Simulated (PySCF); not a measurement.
**HfB3H5N3Cl3O**

The system: HfB3H5N3Cl3O, a molecule; neutral, singlet. The structure, one conformer, was relaxed in the gas phase by PBE0-D3(BJ)/def2-SVP. No frequency run checks that it is a minimum.

SMILES: [Cl][Hf]([Cl])([Cl])[O]B1NBNBN1

Coordinates in Å:
```
N1      0.885    0.488   -1.012
B2      0.283    0.932   -2.227
N3     -1.140    0.872   -2.315
B4     -1.962    0.397   -1.251
N5     -1.309   -0.033   -0.057
B6      0.110    0.003    0.082
O7      0.721   -0.423    1.252
Hf8     1.372   -1.119    2.890
Cl9    -0.502   -1.759    4.146
Cl10    2.569    0.574    3.984
Cl11    2.731   -2.965    2.399
H12     1.892    0.517   -0.919
H13     0.956    1.341   -3.144
H14    -1.585    1.182   -3.169
H15    -3.166    0.359   -1.351
H16    -1.867   -0.377    0.714
```

Shieldings: GIAO PBE0/pcSseg-1, def2-SVP on Hf; none for Hf. Shifts are against computed references at the same level: H TMS (σ 31.27 ppm). Core levels by delta-SCF with SCAN, pcX-2 on the ionised atom and pcseg-1 elsewhere (x2c-SVPall past Kr), spin-free X2C; from the vacuum level, for chosen atoms.

Question: Give the NMR and core-level values of the distinct atoms.

Answer: 
```
atoms   bonded to  σ (ppm)  δ (ppm)  core level (eV)
   N1   2 B + 1 H    139.7        -        1s 404.87
   B2   2 N + 1 H     71.7        -        1s 196.02
   N3   2 B + 1 H    123.2        -                -
   B4   2 N + 1 H     71.7        -                -
   N5   2 B + 1 H    139.4        -        1s 404.87
   B6   2 N + 1 O     80.2        -        1s 197.23
   O7  1 B + 1 Hf      6.3        -        1s 538.28
  Cl9        1 Hf    546.2        -                -
 Cl10        1 Hf    535.3        -                -
 Cl11        1 Hf    535.6        -                -
  H12         1 N    26.51     4.76                -
  H13         1 B    26.50     4.77                -
  H14         1 N    25.79     5.47                -
  H15         1 B    26.50     4.77                -
  H16         1 N    26.32     4.95                -
```

Values are those of this one static structure; atoms that internal rotation interchanges would show their mean in an NMR spectrum.

The core-hole state of B2 is spin-contaminated (⟨S²⟩ 0.81 against 0.75 for a pure doublet), so that value and differences from it are less sure.

Question: By CAM-B3LYP/def2-SVPD (TDDFT singlets, Tamm-Dancoff triplets, ionisation by delta-SCF), where does absorption start, and what does vertical ionisation take?

Answer: The lowest singlet lies at 6.55 eV (f 0.012), the strongest of the first 6 at 6.73 eV (f 0.082), the lowest triplet at 6.25 eV; vertical ionisation takes 10.24 eV.

Shieldings and excitations lack spin-orbit coupling, which matters at and next to atoms heavier than Zn. Atoms past Kr carry effective core potentials, except in core-level runs.
